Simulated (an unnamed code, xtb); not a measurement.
Gas-phase reaction 2 R1 → P1 + P2, each structure at its B3LYP-D3(BJ)/def2-SVP stationary point, reached from a drawn start (curvature not checked).
R1: B3H6N3 (SMILES B1NBNBN1), charge 0, multiplicity 1.
P1: B6H10N6 (SMILES B1NBN(B2NBNBN2)BN1), charge 0, multiplicity 1.
P2, H2 (SMILES [H][H]) (charge 0, multiplicity 1):
```xyz
2

H      0.000     0.000     0.380
H      0.000     0.000    -0.380
```

P less R. No zero-point or thermal terms. One arrangement of each flexible species, with no search for the lowest.

Run with the unnamed code (Gaussian orbitals); xtb for the GFN methods. No computed number here is a measurement.

Q: One of these levels gives 24.2 meV for the reaction energy. Which one is it?
A. HF/cc-pVTZ
B. r2SCAN/def2-TZVPP
C. SVWN5/def2-TZVPP
D. GFN2-xTB

A: D, GFN2-xTB. The others give -150.7 (HF/cc-pVTZ), -464.3 (SVWN5/def2-TZVPP), -365.1 (r2SCAN/def2-TZVPP)

The unnamed code is a program for electronic structure.
